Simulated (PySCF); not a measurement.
HOMO–LUMO gap of the Kohn–Sham levels of molecules with a metal or metalloid centre, at PBE and at PBE0.

Values in eV, from PySCF. Where two bases are given, the first is that of PBE. PBE0 is a level with its own limits.

```csv
system,basis,PBE,PBE0,PBE − PBE0
Ga(Vi)(OEt)2 singlet,def2-SVP,4.29,6.69,-2.41
Ge(Br)(Vi)3 singlet,def2-SVP,4.71,6.92,-2.21
Si(Me)2(Et)(OMe) singlet,def2-SVP,6.52,8.81,-2.29
In(F)(OH)(NH2) singlet,def2-TZVP,3.76,6.11,-2.34
Si(H)2(OMe)(OEt) singlet,def2-TZVP,6.41,8.75,-2.34
Si(CF3)2(F)(Me) singlet,def2-TZVP,6.77,9.36,-2.60
Sn(H)(OSiH3)3 singlet,def2-SVP,5.17,7.62,-2.46
Si(H)2(Et)(OH) singlet,def2-TZVP,6.14,8.40,-2.26
C[Si](C)(C)[Si](C)(O)O singlet,def2-SVP,5.33,7.43,-2.10
Al(SeH)3 singlet,def2-TZVP,4.40,6.30,-1.89
Ga(F)2(Ph) singlet,def2-TZVP,4.48,6.26,-1.78
CB(C)S[Si](C)(C)O singlet,def2-SVP,5.03,7.14,-2.11
CB(C)C#CB(O)O singlet,def2-TZVP,4.12,6.27,-2.14
B(CCH)(Me)(OH) singlet,def2-TZVP,5.04,7.24,-2.20
Ge(OMe)(OEt)(NH2)2 singlet,def2-SVP,5.53,8.08,-2.55
Se(H)(Et) singlet,def2-TZVP,4.54,6.59,-2.05
Si(H)(OH)(OMe)(NH2) singlet,def2-TZVP,6.17,8.52,-2.34
In(H)(Br)2 singlet,def2-TZVP,4.19,6.29,-2.10
Be(iPr)(OSiH3) singlet,def2-TZVP,5.21,7.20,-1.99
Al(F)(H)(nBu) singlet,def2-TZVP,4.78,6.79,-2.02
disilazane singlet,def2-TZVP,5.23,7.40,-2.17
V(F)5 singlet,def2-TZVP,4.01,6.71,-2.70
Mg(OSiH3)2 singlet,def2-TZVP,4.35,6.55,-2.19
Bi(Cl)(Et)2 singlet,def2-TZVP,3.68,5.46,-1.79
```

The mean difference from PBE0 is -2.21 eV (median -2.20) and the mean absolute one 2.21 eV (median 2.20); PBE lies above in 0 and below in 24 of 24 cases. It is closest for Ga(F)2(Ph) singlet (-1.78), Bi(Cl)(Et)2 singlet (-1.79), Al(SeH)3 singlet (-1.89) and furthest off for V(F)5 singlet (-2.70), Si(CF3)2(F)(Me) singlet (-2.60), Ge(OMe)(OEt)(NH2)2 singlet (-2.55).
